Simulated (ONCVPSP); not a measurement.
**Wu-Cohen ONCV dataset for Th, scalar-relativistic all-electron reference.**

```json
{
 "Element": "Th (Z = 90)",
 "Generator": "ONCVPSP 4.0.1",
 "Type": "optimised norm-conserving Vanderbilt (ONCV)",
 "Functional": "Wu-Cohen",
 "Relativity": "scalar-relativistic",
 "Frozen core": "[Xe] 4f14 5d10",
 "Valence charge": "12",
 "Reference configuration": "6s2 6p6 6d2 7s2",
 "Partial waves": "6s+7s: rc 2.55 bohr, ncon 4, nbas 8, qcut 5.3 1/bohr, 2 projectors; 6p: rc 2.70 bohr, ncon 4, nbas 8, qcut 5.5 1/bohr, 3 projectors, debl 2.6 Ha; 6d: rc 3.20 bohr, ncon 4, nbas 8, qcut 3.3 1/bohr, 2 projectors, debl 3.4 Ha; f scattering state at 0.36 Ha: rc 2.50 bohr, ncon 4, nbas 7, qcut 4.7 1/bohr, 1 projector",
 "Local potential": "polynomial inside 2.20 bohr (lpopt 4, dvloc0 6 Ha)",
 "Core correction": "Teter function, fcfact 5.75, rcfact 1.3"
}
```

In the f channel the program set the typed energies aside and used -0.140 Ha.

All-electron outer shells of the reference configuration (Wu-Cohen, scalar-relativistic, ld1.x):

```
shell  level (eV)  outermost node (bohr)  outermost maximum (bohr)
   6s      -45.93                   0.81                      1.40
   6p      -23.33                   0.92                      1.67
   7s       -4.45                   1.82                      3.53
   6d       -3.10                   1.13                      2.43
```

Results:

```
Cutoffs needed             : 9.0 Ha and 11 Ha (the cutoffs (Ha) at which the residual kinetic energy of the hardest occupied pseudo-wave falls to 1 and 0.1 mHa per electron) The cutoffs count occupied waves only; projector 1 of the f channel, the hardest unoccupied one, needs 31 Ha at the loose tolerance.
Ghost test                 : no bound ghost flagged; no localised positive-energy state flagged
Largest excitation error   : +246 meV (all-electron minus pseudo) for 5f1 6s2 6p6 6d2 7s0, out of 4 test configurations
rms error of d²Exc/dni dnj : 4.39 mHa without and 0.34 mHa with the model core
```

Generation and tests took about 5.3 s on one core of a shared server CPU.
